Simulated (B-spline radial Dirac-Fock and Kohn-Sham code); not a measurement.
# How core holes in Bk decay

System: the free berkelium atom, [Rn] 5f11 (an excited configuration).

Level of theory: one-electron (LDA, Dirac) transition rates at Dirac-Fock energies; a radial finite-basis atomic code.

Partial widths are in eV. Coster-Kronig decay leaves a hole in the same principal shell; its rates are the weakest part of the model, often 1.5 to 2.5 times too large and more for N holes. Holes without an open Auger channel, or with an unreliable SCF state, are not listed.

```
hole  radiative  Auger  Coster-Kronig  total  fluorescence yield  lifetime (fs)
   K        112   2.26              0    114               0.980        0.00575
  L1       3.22   2.31           11.5   17.0               0.190         0.0387
  L2       5.52   3.14           2.51   11.2               0.494         0.0590
  L3       4.58   4.86              0   9.44               0.485         0.0697
  M1      0.160   1.77           18.2   20.1             0.00797         0.0328
  M2      0.171   1.87           14.2   16.3              0.0105         0.0404
  M3      0.192   2.72           8.74   11.7              0.0165         0.0565
  M4      0.261   3.77          0.396   4.43              0.0590          0.149
  M5      0.239   4.06              0   4.30              0.0557          0.153
  N1     0.0102  0.532           14.6   15.2            0.000674         0.0434
  N2     0.0125  0.572           12.5   13.1            0.000953         0.0503
  N3    0.00852  0.651           9.79   10.4            0.000815         0.0630
  N4    0.00594  0.786           5.89   6.68            0.000890         0.0986
  N5    0.00457  0.897           5.40   6.30            0.000725          0.104
```

Values without a named source are computed, but for edge energies of neutral atoms, which are taken from tables.
